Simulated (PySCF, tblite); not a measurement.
Isomers of C3H12Si4, one GFN2-xTB conformer each. Single-point energies are computed at PBE0/pcSseg-1 (PySCF, gas phase, no added dispersion term), electronic only.

**Question.** Rank them by PBE0/pcSseg-1 energy, lowest first (kJ/mol).
A. `[CH3:1]/[CH:2]=[CH:3]/[SiH:4]1[SiH2:5][SiH2:6][SiH2:7]1` with C2–C3–Si4–Si5 -130°
B. `[SiH3:1][SiH2:2][C@H:3]1[CH:4]=[CH:5][SiH2:6][SiH2:7]1` with Si1–Si2–C3–C4 53°, Si2–C3–C4–C5 111°, C4–C5–Si6–Si7 5°, C5–Si6–Si7–C3 -10°, Si2–C3–Si7–Si6 -107°

**Answer.** A (0.0), B (12.9).

As drawn, the lower has a four-membered ring, which the higher lacks. GFN2-xTB itself gives, in the same order: 104.1, 0.0. GFN2-xTB puts [SiH3][SiH2][C@H]1C=C[SiH2][SiH2]1 lowest instead.

**Question.** Which frontier levels, dipoles and rotational constants go with these structures?

**Answer.** 
| SMILES | HOMO (eV, PBE0/pcSseg-1) | LUMO (eV) | dipole (D) | A, B, C (MHz) |
| --- | --- | --- | --- | --- |
| C/C=C/[SiH]1[SiH2][SiH2][SiH2]1 | -6.99 | -1.45 | 1.53 | 2114, 596.1, 516.4 |
| [SiH3][SiH2][C@H]1C=C[SiH2][SiH2]1 | -7.28 | -0.59 | 0.48 | 2428, 645.5, 560.8 |

**Question.** What happens when harmonic zero-point energies from GFN2-xTB frequencies are added?

**Answer.** 
| SMILES | ZPE (kJ/mol) | electronic (kJ/mol) | with ZPE (kJ/mol) |
| --- | --- | --- | --- |
| C/C=C/[SiH]1[SiH2][SiH2][SiH2]1 | 329.5 | 0.0 | 0.0 |
| [SiH3][SiH2][C@H]1C=C[SiH2][SiH2]1 | 318.7 | 12.9 | 2.0 |

The zero-point energies span 10.8 kJ/mol. The order is unchanged.

Wall-clock times with 19 atoms in the input: PBE0/pcSseg-1 NMR shielding in PySCF (2 runs), 59 to 67 s each. They ran on one thread of Arm Neoverse N1 or Arm Neoverse V1. The hosts were shared with other jobs, which can slow a run.
